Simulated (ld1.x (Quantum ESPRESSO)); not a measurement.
## Pseudopotential generation for Sr (Z = 38): RRKJ, PBE, non-relativistic.

The input file (ld1.x (Quantum ESPRESSO) 7.5):

```
&input
   title='Sr', zed=38., rel=0, dft='PBE', iswitch=3,
   config='[Kr] 4d0 5s2 5p0',
   nld=3, rlderiv=3.35, eminld=-5.0, emaxld=5.0, deld=0.02
 /
 &inputp
   pseudotype=2, tm=.false., rho0=0.001, lloc=1,
   nlcc=.true., new_core_ps=.true., rcore=1.15,
   file_pseudopw='Sr.UPF', file_wfcaegen='ae.wfc', file_wfcncgen='nc.wfc', file_beta='beta', file_chi='chi'
 /
3
4S  1  0   2.00   0.00  1.35  1.35  0.0
4D  3  2   0.00   0.00  3.10  3.10  0.0
4P  2  1   6.00   0.00  1.55  1.55  0.0
 &test
   configts(1)='4s2 4p6 4d0 5s2 5p0'
 /
```

Command:

```bash
ld1.x < Sr.in > Sr.out
```

The program printed (shortened: banner, matrices, multipoles, cross overlaps and the repeated all-electron block are left out):

```
Program LD1 v.7.5
     --------------------------- All-electron run ----------------------------

     Sr

     atomic number is 38.00
     dft =PBE   lsd =0 sic =0 latt =0  beta=0.20 tr2=1.0E-14
     Exchange-correlation= PBE
                           (   1   4   3   4   0   0   0)
     mesh =1221 r(mesh) = 100.72700 a.u. xmin = -7.00 dx = 0.01250
     1 Ry =  13.60569312 eV

     n l     nl                  e(Ry)          e(Ha)          e(eV)
     1 0     1S 1( 2.00)     -1147.4640      -573.7320    -15612.0427
     2 0     2S 1( 2.00)      -153.1770       -76.5885     -2084.0787
     2 1     2P 1( 6.00)      -139.5538       -69.7769     -1898.7258
     3 0     3S 1( 2.00)       -23.6177       -11.8089      -321.3352
     3 1     3P 1( 6.00)       -18.6322        -9.3161      -253.5040
     4 0     4S 1( 2.00)        -2.9104        -1.4552       -39.5976
     4 1     4P 1( 6.00)        -1.6861        -0.8430       -22.9404
     3 2     3D 1(10.00)        -9.6112        -4.8056      -130.7666
     4 2     4D 1( 0.00)        -0.1141        -0.0571        -1.5525
     5 0     5S 1( 2.00)        -0.2557        -0.1278        -3.4786
     5 1     5P 1( 0.00)        -0.0984        -0.0492        -1.3387

     final scf error:  7.9E-15 reached in  23 iterations

     Etot =   -6265.902080 Ry,   -3132.951040 Ha,  -85251.940835 eV

     Ekin =    6262.587056 Ry,    3131.293528 Ha,   85206.837635 eV
     Encl =  -14940.146901 Ry,   -7470.073451 Ha, -203271.053951 eV
     Eh   =    2618.270969 Ry,    1309.135484 Ha,   35623.391315 eV
     Exc  =    -206.613203 Ry,    -103.306601 Ha,   -2811.115835 eV

     normalization and overlap integrals

     s(1S/1S) =  1.000000  <r> =   0.0402  <r2> =    0.0022  r(max) =   0.0266
     s(2S/2S) =  1.000000  <r> =   0.1770  <r2> =    0.0369  r(max) =   0.1496
     s(2P/2P) =  1.000000  <r> =   0.1523  <r2> =    0.0283  r(max) =   0.1179
     s(3S/3S) =  1.000000  <r> =   0.5034  <r2> =    0.2907  r(max) =   0.4437
     s(3P/3P) =  1.000000  <r> =   0.5033  <r2> =    0.2955  r(max) =   0.4328
     s(4S/4S) =  1.000000  <r> =   1.3840  <r2> =    2.1767  r(max) =   1.2213
     s(4P/4P) =  1.000000  <r> =   1.5741  <r2> =    2.8560  r(max) =   1.3330
     s(3D/3D) =  1.000000  <r> =   0.4968  <r2> =    0.3006  r(max) =   0.3772
     s(4D/4D) =  1.000000  <r> =   3.3354  <r2> =   14.4242  r(max) =   2.0389
     s(5S/5S) =  1.000000  <r> =   4.3979  <r2> =   22.0255  r(max) =   3.7619
     s(5P/5P) =  1.000000  <r> =   5.8873  <r2> =   39.9223  r(max) =   4.8303

     ------------------------ End of All-electron run ------------------------

     --------------------- Generating NC pseudopotential ---------------------

      Generating local pot.: lloc=1, matching radius rcloc =   1.5500

      Computing core charge for nlcc:

       r > 1.16 : true rho core
      Core charge pseudized with two Bessel functions
      Integrated core pseudo-charge :   7.55

      Wfc   4S  rcut= 1.367  Estimated cut-off energy=       25.01 Ry
      Using 4 Bessel functions for this wfc, rho(0) = 0.001
      This function has    0 nodes for 0 < r <    1.367

      Wfc   4D  rcut= 3.119  Estimated cut-off energy=       23.84 Ry
      This function has    0 nodes for 0 < r <    3.119

     ------------------- End of pseudopotential generation -------------------

     Computing logarithmic derivative in   3.34071
     Computing logarithmic derivative in   3.34071
     Computing the partial wave expansion
     R is outside the sphere for l=    0 j= 0.00
       no projector for channel:   1
     R is outside the sphere for l=    2 j= 0.00

     ---------------------- Testing the pseudopotential ----------------------

     Sr

     atomic number is 38.00   valence charge is 10.00
     dft =PBE   lsd =0 sic =0 latt =0  beta=0.20 tr2=1.0E-14
     mesh =1221 r(mesh) = 100.72700 xmin = -7.00 dx = 0.01250

     n l     nl             e AE (Ry)        e PS (Ry)    De AE-PS (Ry)
     1 0     4S   1( 2.00)       -2.91037       -2.91037        0.00000
     2 1     4P   1( 6.00)       -1.68609       -1.68609        0.00000
     3 2     4D   1( 0.00)       -0.11410       -0.11410        0.00000
     2 0     5S   1( 2.00)       -0.25567       -0.25600        0.00033
     3 1     5P   1( 0.00)       -0.09839       -0.09877        0.00038

     eps = 9.1E-15  iter = 25

     Etot =   -6265.902080 Ry,   -3132.951040 Ha,  -85251.940835 eV
     Etotps =   -72.361610 Ry,     -36.180805 Ha,    -984.529863 eV

     Ekin =      17.926839 Ry,       8.963419 Ha,     243.907066 eV
     Encl =    -116.157741 Ry,     -58.078870 Ha,   -1580.406576 eV
     Ehrt =      46.778370 Ry,      23.389185 Ha,     636.452149 eV
     Ecxc =     -20.984228 Ry,     -10.492114 Ha,    -285.504963 eV
     (Ecc =     -11.170854 Ry,      -5.585427 Ha,    -151.987207 eV)
     Epseu=       0.075150 Ry,       0.037575 Ha,       1.022461 eV

     ---------------------- End of pseudopotential test ----------------------
```

ld1.x takes every shell without a wave as core, so the model core holds the 5s electrons as well and exchange and correlation see them twice. This cancels in the reference configuration, but the file is broken for other ones, and its errors say nothing about a proper core correction.

Generation and configuration tests took about 1.3 s on one core of a shared server CPU.

Transferability test of the new file with ld1.x, input:

```
&input
   title='Sr', zed=38., rel=0, dft='PBE', iswitch=2,
   config='[Kr] 4d0 5s2 5p0'
 /
 &test
   file_pseudo='Sr.UPF', nconf=8,
   configts(1)='4s2 4p6 4d0 5s2 5p0',
   configts(2)='4s2 4p6 4d0 5s1 5p0',
   configts(3)='4s2 4p6 4d0 5s0 5p0',
   configts(4)='4s2 4p6 4d0 5s1.5 5p0',
   configts(5)='4s2 4p6 4d0 5s0 5p1',
   configts(6)='4s1 4p6 4d0 5s2 5p0',
   configts(7)='4s2 4p6 4d0.5 5s1.5 5p0',
   configts(8)='4s2 4p6 4d1 5s0 5p0'
 /
```

```bash
ld1.x < Sr.test.in > Sr.test.out
```

Pseudopotential blocks of its output, shortened (energy terms left out):

```
     ---------------------- Testing the pseudopotential ----------------------

     n l     nl             e AE (Ry)        e PS (Ry)    De AE-PS (Ry)
     1 0     4S   1( 2.00)       -2.91037       -2.91037        0.00000
     2 1     4P   1( 6.00)       -1.68609       -1.68609        0.00000
     3 2     4D   1( 0.00)       -0.11410       -0.11410        0.00000
     2 0     5S   1( 2.00)       -0.25567       -0.25600        0.00033
     3 1     5P   1( 0.00)       -0.09839       -0.09877        0.00038

     eps = 5.0E-15  iter = 28

     Etot =   -6265.902079 Ry,   -3132.951040 Ha,  -85251.940831 eV
     Etotps =   -72.361612 Ry,     -36.180806 Ha,    -984.529884 eV

     ---------------------- End of pseudopotential test ----------------------

          ---------------------- Testing the pseudopotential ----------------------

     n l     nl             e AE (Ry)        e PS (Ry)    De AE-PS (Ry)
     1 0     4S   1( 2.00)       -3.36903       -3.37534        0.00631  !
     2 1     4P   1( 6.00)       -2.14217       -2.14841        0.00624  !
     3 2     4D   1( 0.00)       -0.51981       -0.53119        0.01138  !
     2 0     5S   1( 1.00)       -0.60450       -0.62724        0.02273  !
     3 1     5P   1( 0.00)       -0.40088       -0.42788        0.02700  !

     eps = 4.4E-15  iter = 20

     Etot =   -6265.475642 Ry,   -3132.737821 Ha,  -85246.138852 eV
     Etotps =   -71.924599 Ry,     -35.962300 Ha,    -978.584023 eV
     dEtot_ae =       0.426438 Ry
     dEtot_ps =       0.437013 Ry,   Delta E=      -0.010575 Ry

     ---------------------- End of pseudopotential test ----------------------

          ---------------------- Testing the pseudopotential ----------------------

     n l     nl             e AE (Ry)        e PS (Ry)    De AE-PS (Ry)
     1 0     4S   1( 2.00)       -3.91195       -3.91843        0.00648  !
     2 1     4P   1( 6.00)       -2.67919       -2.68664        0.00744  !
     3 2     4D   1( 0.00)       -0.99654       -1.01727        0.02073  !
     2 0     5S   1( 0.00)       -0.98245       -1.04267        0.06022  !
     3 1     5P   1( 0.00)       -0.71986       -0.39257       -0.32729  !

     eps = 3.6E-15  iter = 13

     Etot =   -6264.679176 Ry,   -3132.339588 Ha,  -85235.302384 eV
     Etotps =   -71.092505 Ry,     -35.546252 Ha,    -967.262800 eV
     dEtot_ae =       1.222903 Ry
     dEtot_ps =       1.269107 Ry,   Delta E=      -0.046204 Ry

     ---------------------- End of pseudopotential test ----------------------

          ---------------------- Testing the pseudopotential ----------------------

     n l     nl             e AE (Ry)        e PS (Ry)    De AE-PS (Ry)
     1 0     4S   1( 2.00)       -3.12808       -3.13152        0.00344
     2 1     4P   1( 6.00)       -1.90282       -1.90617        0.00335
     3 2     4D   1( 0.00)       -0.30671       -0.31239        0.00568  !
     2 0     5S   1( 1.50)       -0.42464       -0.43471        0.01007  !
     3 1     5P   1( 0.00)       -0.24392       -0.25545        0.01153  !

     eps = 8.4E-15  iter = 27

     Etot =   -6265.732525 Ry,   -3132.866263 Ha,  -85249.633928 eV
     Etotps =   -72.189580 Ry,     -36.094790 Ha,    -982.189279 eV
     dEtot_ae =       0.169554 Ry
     dEtot_ps =       0.172031 Ry,   Delta E=      -0.002477 Ry

     ---------------------- End of pseudopotential test ----------------------

          ---------------------- Testing the pseudopotential ----------------------

     n l     nl             e AE (Ry)        e PS (Ry)    De AE-PS (Ry)
     1 0     4S   1( 2.00)       -3.45403       -3.45169       -0.00234
     2 1     4P   1( 6.00)       -2.22480       -2.22300       -0.00180
     3 2     4D   1( 0.00)       -0.58205       -0.58677        0.00472
     2 0     5S   1( 0.00)       -0.64853       -0.66416        0.01563  !
     3 1     5P   1( 1.00)       -0.44385       -0.45957        0.01571  !

     eps = 6.8E-16  iter = 16

     Etot =   -6265.271373 Ry,   -3132.635687 Ha,  -85243.359633 eV
     Etotps =   -71.722595 Ry,     -35.861298 Ha,    -975.835620 eV
     dEtot_ae =       0.630706 Ry
     dEtot_ps =       0.639017 Ry,   Delta E=      -0.008310 Ry

     ---------------------- End of pseudopotential test ----------------------

          ---------------------- Testing the pseudopotential ----------------------

     n l     nl             e AE (Ry)        e PS (Ry)    De AE-PS (Ry)
     1 0     4S   1( 1.00)       -3.81651       -3.82026        0.00375
     2 1     4P   1( 6.00)       -2.54799       -2.55235        0.00437
     3 2     4D   1( 0.00)       -0.77091       -0.76160       -0.00931  !
     2 0     5S   1( 2.00)       -0.72889       -0.73360        0.00471
     3 1     5P   1( 0.00)       -0.48624       -0.49622        0.00999  !

     eps = 8.3E-15  iter = 15

     Etot =   -6262.548473 Ry,   -3131.274237 Ha,  -85206.312697 eV
     Etotps =   -69.005306 Ry,     -34.502653 Ha,    -938.865016 eV
     dEtot_ae =       3.353606 Ry
     dEtot_ps =       3.356306 Ry,   Delta E=      -0.002700 Ry

     ---------------------- End of pseudopotential test ----------------------

          ---------------------- Testing the pseudopotential ----------------------

     n l     nl             e AE (Ry)        e PS (Ry)    De AE-PS (Ry)
     1 0     4S   1( 2.00)       -2.85559       -2.85769        0.00210
     2 1     4P   1( 6.00)       -1.63530       -1.63688        0.00159
     3 2     4D   1( 0.50)       -0.08823       -0.08998        0.00176
     2 0     5S   1( 1.50)       -0.24017       -0.24309        0.00292
     3 1     5P   1( 0.00)       -0.09091       -0.09295        0.00205

     eps = 5.7E-15  iter = 28

     Etot =   -6265.828490 Ry,   -3132.914245 Ha,  -85250.939603 eV
     Etotps =   -72.287660 Ry,     -36.143830 Ha,    -983.523724 eV
     dEtot_ae =       0.073589 Ry
     dEtot_ps =       0.073951 Ry,   Delta E=      -0.000362 Ry

     ---------------------- End of pseudopotential test ----------------------

          ---------------------- Testing the pseudopotential ----------------------

     n l     nl             e AE (Ry)        e PS (Ry)    De AE-PS (Ry)
     1 0     4S   1( 2.00)       -3.20229       -3.22417        0.02188  !
     2 1     4P   1( 6.00)       -1.98586       -2.00618        0.02032  !
     3 2     4D   1( 1.00)       -0.41723       -0.44324        0.02601  !
     2 0     5S   1( 0.00)       -0.53747       -0.57489        0.03742  !
     3 1     5P   1( 0.00)       -0.34955       -0.10487       -0.24469  !

     eps = 3.8E-15  iter = 12

     Etot =   -6265.372297 Ry,   -3132.686149 Ha,  -85244.732780 eV
     Etotps =   -71.809520 Ry,     -35.904760 Ha,    -977.018295 eV
     dEtot_ae =       0.529782 Ry
     dEtot_ps =       0.552092 Ry,   Delta E=      -0.022310 Ry

     ---------------------- End of pseudopotential test ----------------------
```
